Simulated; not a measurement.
C6H18AsN3⁺, that is As(NMe2)3 with one electron fewer. The state is a doublet with charge 1. Geometry r2SCAN-D4/def2-SVP, that of the neutral singlet; atoms count from 1.

Cartesian coordinates in Å:
```
As 0.504 -0.288 0.907
N 0.467 1.525 0.503
C 1.603 2.307 0.932
C -0.232 2.068 -0.639
H 2.368 2.443 0.135
H 2.096 1.826 1.792
H 1.285 3.320 1.251
H -1.091 1.429 -0.889
H -0.616 3.082 -0.409
H 0.415 2.158 -1.538
N -1.355 -0.506 0.691
C -1.808 -1.885 0.680
C -2.175 0.322 1.555
H -1.871 -2.336 1.696
H -1.131 -2.503 0.073
H -2.819 -1.941 0.237
H -1.770 1.344 1.598
H -3.204 0.373 1.154
H -2.249 -0.065 2.596
N 0.921 -1.238 -0.632
C 2.277 -1.726 -0.746
C 0.248 -1.054 -1.897
H 2.297 -2.723 -1.230
H 2.729 -1.832 0.254
H 2.933 -1.058 -1.346
H -0.776 -0.692 -1.725
H 0.771 -0.333 -2.562
H 0.183 -2.016 -2.443
```

(1) Estimate the Mulliken populations from the PBE0/def2-TZVP orbitals of the program.

(2) Where does the spin sit?

(3) And the Mayer bond orders between heavy atoms (over 0.3)?

## Answers

(1) 
```json
{"atom": "As1", "charge (e)": "0.45", "spin (α − β)": "-0.09"}
{"atom": "N2", "charge (e)": "-0.11", "spin (α − β)": "0.49"}
{"atom": "C3", "charge (e)": "-0.32", "spin (α − β)": "-0.02"}
{"atom": "C4", "charge (e)": "-0.33", "spin (α − β)": "-0.02"}
{"atom": "H5", "charge (e)": "0.17", "spin (α − β)": "0.03"}
{"atom": "H6", "charge (e)": "0.17", "spin (α − β)": "0.00"}
{"atom": "H7", "charge (e)": "0.18", "spin (α − β)": "0.03"}
{"atom": "H8", "charge (e)": "0.18", "spin (α − β)": "0.00"}
{"atom": "H9", "charge (e)": "0.19", "spin (α − β)": "0.03"}
{"atom": "H10", "charge (e)": "0.17", "spin (α − β)": "0.03"}
{"atom": "N11", "charge (e)": "-0.29", "spin (α − β)": "0.03"}
{"atom": "C12", "charge (e)": "-0.32", "spin (α − β)": "0.00"}
{"atom": "C13", "charge (e)": "-0.32", "spin (α − β)": "0.00"}
{"atom": "H14", "charge (e)": "0.15", "spin (α − β)": "0.00"}
{"atom": "H15", "charge (e)": "0.15", "spin (α − β)": "0.00"}
{"atom": "H16", "charge (e)": "0.16", "spin (α − β)": "0.01"}
{"atom": "H17", "charge (e)": "0.14", "spin (α − β)": "0.00"}
{"atom": "H18", "charge (e)": "0.16", "spin (α − β)": "0.00"}
{"atom": "H19", "charge (e)": "0.15", "spin (α − β)": "0.00"}
{"atom": "N20", "charge (e)": "-0.14", "spin (α − β)": "0.40"}
{"atom": "C21", "charge (e)": "-0.32", "spin (α − β)": "-0.02"}
{"atom": "C22", "charge (e)": "-0.34", "spin (α − β)": "-0.02"}
{"atom": "H23", "charge (e)": "0.18", "spin (α − β)": "0.03"}
{"atom": "H24", "charge (e)": "0.17", "spin (α − β)": "0.00"}
{"atom": "H25", "charge (e)": "0.16", "spin (α − β)": "0.03"}
{"atom": "H26", "charge (e)": "0.18", "spin (α − β)": "0.00"}
{"atom": "H27", "charge (e)": "0.16", "spin (α − β)": "0.03"}
{"atom": "H28", "charge (e)": "0.19", "spin (α − β)": "0.02"}
```
Mulliken values depend strongly on the basis.

(2) Summed by element: As -0.09, N 0.92, C -0.08, H 0.24, of 1 unpaired in all. Largest on single atoms: N2 0.49, N20 0.40, As1 -0.09.

(3) As1–N2 0.91 (1.86 Å); As1–N11 0.99 (1.88 Å); As1–N20 0.95 (1.86 Å); N2–C3 0.97 (1.44 Å); N2–C4 0.95 (1.44 Å); N11–C12 0.95 (1.45 Å); N11–C13 0.95 (1.45 Å); N20–C21 0.97 (1.45 Å); N20–C22 0.94 (1.44 Å).
